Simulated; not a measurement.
Results of a calculation; reference values are marked as such.
Task: Level of theory: scalar-relativistic Kohn-Sham, BLYP, spin-polarised, spherical densities, finite nucleus; open shells are filled with parallel spins first (spin-orbit coupling, left out, can overturn this in heavy ions); Fermi nuclear charge, rms radius of each element as measured or else 0.836 A^(1/3) + 0.57 fm (a radial shooting solver on a logarithmic mesh with Libxc functionals). Each species is in its NIST ground configuration. Rank Po3+, S3+, O3+, Te3+, Se3+ by Delta-SCF ionisation energy (eV), largest first.

Result: O3+ 77.801, S3+ 47.145, Se3+ 42.559, Te3+ 36.787, Po3+ 34.890.

Timing: 10 timed runs behind this took 0.09 to 0.32 s of wall time each (median 0.2 s), on one thread (processor not recorded).
